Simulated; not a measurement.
Excited configurations of Md I: one electron is placed in a higher orbital outside [Rn] 5f13 7s1. The ground configuration is [Rn] 5f13 7s2. All-electron calculation, Dirac Kohn-Sham, BLYP, spin-unpolarised, spherical densities, finite nucleus; open shells fill j = l - 1/2 first; Fermi nuclear charge, rms radius 5.89 fm (estimated from 0.836 A^(1/3) + 0.57 fm). Program: a radial shooting solver on a logarithmic mesh with Libxc functionals. Excitation = E - E(ground); binding = E(ion) - E, where the ion is the core of charge +1; n* = 1/sqrt(2 binding) in atomic units, and the quantum defect is n - n*.

| outer orbital | excitation (eV) | binding (eV) | n* | quantum defect | eigenvalue (eV) |
|---|---|---|---|---|---|
| 6d3/2 | 3.476 | 3.340 | 2.018 | 3.982 | -0.686 |
| 7p1/2 | 2.935 | 3.881 | 1.872 | 5.128 | -1.800 |
| 7d3/2 | 5.474 | 1.342 | 3.185 | 3.815 | -0.595 |

The Delta-SCF ionisation energy is 6.815 eV (NIST Atomic Spectra Database: 6.6 eV, semi-empirical). Self-interaction in the functional shifts the binding energies and quantum defects, so they are the method's values and not measured ones. Spin polarisation and multiplet splitting are left out, so open shells lie too high by an amount that depends on their filling.

Beside tabulated values, note that spin-unpolarised runs miss the spin-polarisation part of the exchange energy of open shells.

Run times: 5 timed runs behind this took 0.22 to 0.6 s of wall time each (median 0.25 s), on one thread (processor not recorded).
